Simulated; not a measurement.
Consider the substitution at a C–O bond: `BCOC(F)F` + `[OH][AlH][Cl]` → `BC[O][AlH][Cl]` + `OC(F)F`.

Calculated with an electronic-structure code (gas phase, PBE0-D4/def2-TZVP geometries, no zero-point term in ΔE). CBS: MP2 limit from def2 TZ/QZ plus the TZ coupled-cluster correction, frozen cores. This one scheme is used for every species. Functionals use def2-TZVPP. Each species was taken in one conformer, which may not be the lowest.

`BCOC(F)F`:

```xyz
11

B     1.171   -0.461    1.058
C     0.879    0.177   -0.325
O    -0.308    0.959   -0.472
C    -1.450    0.248   -0.394
F    -1.623   -0.520   -1.507
F    -2.465    1.115   -0.347
H     2.187   -1.079    1.173
H     0.445   -0.329    1.998
H     1.707    0.873   -0.520
H     0.956   -0.560   -1.137
H    -1.498   -0.424    0.473
```

`[OH][AlH][Cl]`:

Cartesian coordinates in Å:
```
O -1.033 0.594 -0.489
Al 0.384 0.110 0.280
Cl 1.035 -1.875 0.110
H -1.584 0.017 -1.015
H 1.198 1.153 1.114
```

`BC[O][AlH][Cl]`:

Z-matrix (Å, degrees):
```
C
O 1 1.406
B 1 1.548 2 118.3
H 1 1.104 2 111.0 3 126.3
H 1 1.105 2 108.6 3 -121.1
Al 2 1.676 1 134.0 3 -54.7
H 3 1.198 1 121.8 2 -1.6
H 3 1.197 1 118.3 2 179.7
Cl 6 2.098 2 118.5 1 -8.1
H 6 1.563 2 120.1 1 173.6
```

`OC(F)F`:

Cartesian coordinates in Å:
```
O 0.567 0.862 -0.349
C 0.047 -0.335 -0.020
F -1.193 -0.496 -0.544
F -0.104 -0.459 1.321
H -0.018 1.557 -0.021
H 0.700 -1.128 -0.387
```

```json
{"level": "PBE-D4", "ΔE (eV)": "0.00"}
{"level": "CCSD/CBS(def2)", "ΔE (eV)": "0.05"}
```

**Question.** What does CCSD(T)/CBS give? (An estimate is asked.)

**Answer.** The calculation gave: +0.05 eV. The listed levels differ from it by -0.05, 0.00 eV.

Largest T1 diagnostic among the species: 0.012.

CCSD(T)/CBS has its own doubt, a few kJ/mol and more with outer-core shells, so smaller differences from it don't rank the levels.

Wall-clock times of runs on species here (5 to 11 atoms): PBE-D4/def2-TZVPP single point (4 runs), 0.75 to 2.4 s each; PBE0-D4/def2-TZVPP single point (4 runs), 0.9 to 2.8 s each; PBE0-D4/def2-TZVP relaxation (4 runs), 6.5 to 45 s each; PBE0-D4/def2-TZVP vibrational analysis (3 runs), 18 s to 2.1 min each; CCSD(T)/def2-TZVPP single point (4 runs), 5.5 s to 3.4 min each. They ran on 2 to 4 threads of Arm Neoverse V1 or Arm Neoverse V2 (where recorded). Some hosts were shared, and the program was a development build.
